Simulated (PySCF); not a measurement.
## Po⁸⁰⁺ (polonium, charge +80) across methods

[He] 2s2, closed-shell 1S. All numbers are calculated (PySCF 2.14, scalar relativity by spin-free X2C-1e, in an uncontracted even-tempered set (18 s from 66 bohr⁻², ratio 2.2; 8 p from 100 bohr⁻², ratio 2.4; 5 d from 300 bohr⁻², ratio 2.4; 5 f from 450 bohr⁻², ratio 2.4; 4 g from 680 bohr⁻², ratio 2.4)). The B2PLYP total includes its PT2 part (frozen core); its orbital energies are those of the SCF part.

| method | E (hartree) | mean ε 1s (eV) | mean ε 2s (eV) | Σ⟨r²⟩ (bohr²) | ⟨S²⟩ |
| --- | --- | --- | --- | --- | --- |
| UHF | -9738.70818 | -104270.5 | -26031.8 | 0.009793 | 0.000 |
| PBE0 | -9740.15 | -103750.3 | -25922.5 | 0.009792 | 0.000 |
| LDA | -9729.57 | -103478.0 | -25864.3 | 0.009802 | 0.000 |
| TPSSh | -9740.46 | -103683.4 | -25906.1 | 0.009790 | 0.000 |
| B2PLYP | -9740.05 | -103948.2 | -25964.5 | 0.009792 | 0.000 |
| r2SCAN | -9739.67 | -103647.4 | -25894.8 | 0.009794 | 0.000 |
| PBE | -9740.60 | -103576.8 | -25885.6 | 0.009791 | 0.000 |
